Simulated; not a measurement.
`[BH2][Zn][F]` + HCl → `[F][Zn][Cl]` + BH₃ at 400 K and 1 bar (cleavage of the Zn–B bond).

Gas-phase electronic energies from the program, PBE0-D4/def2-TZVP geometries. CBS: MP2 limit from def2 TZ/QZ plus the TZ coupled-cluster correction, frozen cores. This one scheme is used for every species. Scalar relativity is left out up to krypton.

```
       species  CCSD(T)/CBS energy (Eh)  H − E (kJ/mol)  S (J/(mol·K))
`[BH2][Zn][F]`              -1904.16040            77.7          302.7
           HCl               -460.38127            29.6          195.4
 `[F][Zn][Cl]`              -2338.03728            27.3          287.2
           BH₃                -26.55200            82.6          199.4
```

H − E and S are ideal-gas, rigid-rotor, harmonic terms from PBE0-D4/def2-TZVP. 1 Eh = 2625.50 kJ/mol, R = 8.31446 J/(mol·K).

By hand: ΔE, ΔH, ΔS and ΔG.

ΔE = (-2338.03728) + (-26.55200) − (-1904.16040) − (-460.38127) = -0.04761 Eh = -125.0 kJ/mol. Δ(H − E) = 27.3 + 82.6 − 77.7 − 29.6 = 2.6, so ΔH = -122.4 kJ/mol. ΔS = 287.2 + 199.4 − 302.7 − 195.4 = -11.5 J/(mol·K). ΔG = -122.4 − 400 × (-11.5)/1000 = -117.8 kJ/mol.

By hand: the equilibrium constant, and the temperature at which ΔG would vanish if ΔH and ΔS stayed fixed.

log₁₀ K = −ΔG/(RT ln 10) = 15.4. ΔG = 0 at ΔH/ΔS = 10643 K, far beyond where these terms or the molecules hold.

The number of gas molecules stays the same, so ΔS is small and ΔH decides. A doubt of 5 kJ/mol in ΔE shifts log₁₀ K by 0.7 here. These are equilibria of isolated gas molecules and say nothing of rates. Largest T1 diagnostic: 0.016 (customary marks: 0.02 for closed shells, 0.045 for open ones).

Wall times of runs on species here (2 to 5 atoms): PBE0-D4/def2-TZVP relaxation (4 runs), 0.65 to 10 s each; PBE0-D4/def2-TZVP vibrational analysis (4 runs), 1.5 to 37 s each. They ran on 2 to 4 threads of Arm Neoverse V1 or Arm Neoverse V2 (where recorded). Some hosts were shared, so the times are rough. The program was a development build.
